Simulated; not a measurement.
Reactions of C3H9B (`CB(C)C`).

Isolated molecules relaxed with PBE0-D4/def2-TZVP; ΔE leaves out vibrations. CBS: MP2 limit from def2 TZ/QZ plus the TZ coupled-cluster correction, frozen cores. This one scheme is used for every species. Open shells (•) are unrestricted, without spin–orbit coupling. For Mg outer-core shells are correlated without core-valence functions, which leaves a few kJ/mol of doubt a bond. One conformer a species, not always the lowest.

```json
{"reaction": "`CB(C)C` + `C=C=N` → `C=C=NB(C)C` + CH₄", "HF/CBS(def2) (kcal/mol)": "-28.2", "CCSD(T)/CBS(def2) (kcal/mol)": "-28.1"}
{"reaction": "`CB(C)C` + silanol → `CB(C)O[SiH3]` + CH₄", "HF/CBS(def2) (kcal/mol)": "-35.5", "CCSD(T)/CBS(def2) (kcal/mol)": "-33.6"}
{"reaction": "`CB(C)C` + H–F → `CB(C)F` + CH₄", "HF/CBS(def2) (kcal/mol)": "-42.2", "CCSD(T)/CBS(def2) (kcal/mol)": "-36.2"}
{"reaction": "`CB(C)C` + CH₃SH → `CSB(C)C` + CH₄", "HF/CBS(def2) (kcal/mol)": "-19.6", "CCSD(T)/CBS(def2) (kcal/mol)": "-23.7"}
{"reaction": "`CB(C)C` + `[CH3][Al]([NH2])[OH]` → `C[CH2][Al]([NH2])[OH]` + `CBC`", "HF/CBS(def2) (kcal/mol)": "14.8", "CCSD(T)/CBS(def2) (kcal/mol)": "16.2"}
{"reaction": "`CB(C)C` → `C[B]C`• + `[CH3]`•", "HF/CBS(def2) (kcal/mol)": "78.0", "CCSD(T)/CBS(def2) (kcal/mol)": "108.1"}
{"reaction": "`CB(C)C` + H₂O → `CB(C)O` + CH₄", "HF/CBS(def2) (kcal/mol)": "-36.5", "CCSD(T)/CBS(def2) (kcal/mol)": "-33.6"}
{"reaction": "`CB(C)C` + `[F][Mg][SH]` → `C[S][Mg][F]` + `CBC`", "HF/CBS(def2) (kcal/mol)": "18.3", "CCSD(T)/CBS(def2) (kcal/mol)": "19.5"}
{"reaction": "`CB(C)C` → `CBC` + `[CH2]` (triplet)", "HF/CBS(def2) (kcal/mol)": "79.2", "CCSD(T)/CBS(def2) (kcal/mol)": "115.8"}
{"reaction": "`CB(C)C` + H₂S → `CB(C)S` + CH₄", "HF/CBS(def2) (kcal/mol)": "-20.6", "CCSD(T)/CBS(def2) (kcal/mol)": "-22.5"}
```

Largest T1 diagnostic: 0.015, for `C=C=N`.

Wall-clock times of runs on species here (2 to 14 atoms): PBE0-D4/def2-TZVP relaxation (22 runs), 0.6 s to 5 min each; PBE0-D4/def2-TZVP vibrational analysis (21 runs), 0.8 s to 5.7 min each. They ran on 2 to 4 threads of various AMD EPYC, Arm Neoverse and Intel Xeon processors (where recorded). Some hosts were shared, so the times are rough. The program was a development build.
